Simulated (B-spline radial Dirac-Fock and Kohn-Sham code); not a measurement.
## X-ray form factors of plutonium in several charge states

Model: Dirac-Fock orbitals of the configuration average with a finite nucleus. Program: a radial finite-basis atomic code.

Configurations: Pu⁷⁸⁺ [Ne] 3s2 3p4; Pu⁸³⁺ [Ne] 3s1; Pu⁸⁴⁺ [He] 2s2 2p6. The first column is f₀ of Pu⁷⁸⁺, the others are differences from it.

| s (Å⁻¹) | Pu⁷⁸⁺ | Δ Pu⁸³⁺ | Δ Pu⁸⁴⁺ |
| --- | --- | --- | --- |
| 0 | 16.000 | -5.000 | -6.000 |
| 0.05 | 15.997 | -4.998 | -5.998 |
| 0.1 | 15.989 | -4.992 | -5.991 |
| 0.15 | 15.975 | -4.982 | -5.979 |
| 0.2 | 15.955 | -4.969 | -5.963 |
| 0.25 | 15.930 | -4.951 | -5.942 |
| 0.3 | 15.899 | -4.930 | -5.917 |
| 0.35 | 15.863 | -4.905 | -5.887 |
| 0.4 | 15.822 | -4.876 | -5.852 |
| 0.45 | 15.775 | -4.843 | -5.814 |
| 0.5 | 15.723 | -4.807 | -5.771 |
| 0.6 | 15.603 | -4.725 | -5.673 |
| 0.7 | 15.464 | -4.629 | -5.558 |
| 0.8 | 15.307 | -4.520 | -5.429 |
| 0.9 | 15.131 | -4.400 | -5.286 |
| 1 | 14.940 | -4.269 | -5.130 |
| 1.1 | 14.733 | -4.128 | -4.963 |
| 1.2 | 14.512 | -3.979 | -4.785 |
| 1.4 | 14.036 | -3.660 | -4.404 |
| 1.6 | 13.521 | -3.320 | -3.999 |

Values without a named source are computed, but for edge energies of neutral atoms, which are taken from tables.
